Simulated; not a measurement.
Frontier orbitals of C7H12, SMILES `C[C@@]12CCC[C@@H]1C2`.

Total charge 0; spin multiplicity 1. Geometry: relaxed with PBE0-D4/def2-TZVP. Basis def2-TZVPP.

```csv
functional,HOMO (eV),LUMO (eV)
BHLYP,-8.45,1.85
```

Problem. Give HOMO and LUMO (eV) with LDA (SPW92), PBE, revPBE, BLYP, r2SCAN, B97M-V, PBE0, B3LYP, r2SCANh, r2SCAN0, HSE06 (plane-wave form), CAM-B3LYP, LC-ωPBE, ωB97X-V, ωB97M-V, HF. (An estimate is asked.)

Solution. The calculation gave: 
```csv
functional,HOMO,LUMO
LDA (SPW92),-6.16,0.31
PBE,-6.06,0.46
revPBE,-6.01,0.54
BLYP,-5.96,0.45
r2SCAN,-6.26,1.23
B97M-V,-6.39,0.59
PBE0,-7.29,1.26
B3LYP,-7.10,0.92
r2SCANh,-6.72,1.45
r2SCAN0,-7.42,1.77
HSE06 (plane-wave form),-6.89,0.89
CAM-B3LYP,-8.65,2.01
LC-ωPBE,-9.98,3.31
ωB97X-V,-9.64,3.08
ωB97M-V,-9.54,2.65
HF,-10.20,3.77
```

B3LYP here is the variant with VWN-RPA as its local correlation; programs differ in this. LC-ωPBE has ω = 0.4 bohr⁻¹. Positive LUMOs are unbound and depend on the basis.

Wall times of runs on this molecule (19 atoms): PBE0-D4/def2-TZVPP single point, 5.5 s; PBE0-D4/def2-TZVP relaxation, 14 s. They ran on one NVIDIA H100 GPU, with 2 threads of AMD EPYC 7R13. The hosts and some GPUs were shared with other jobs. The program was a development build.
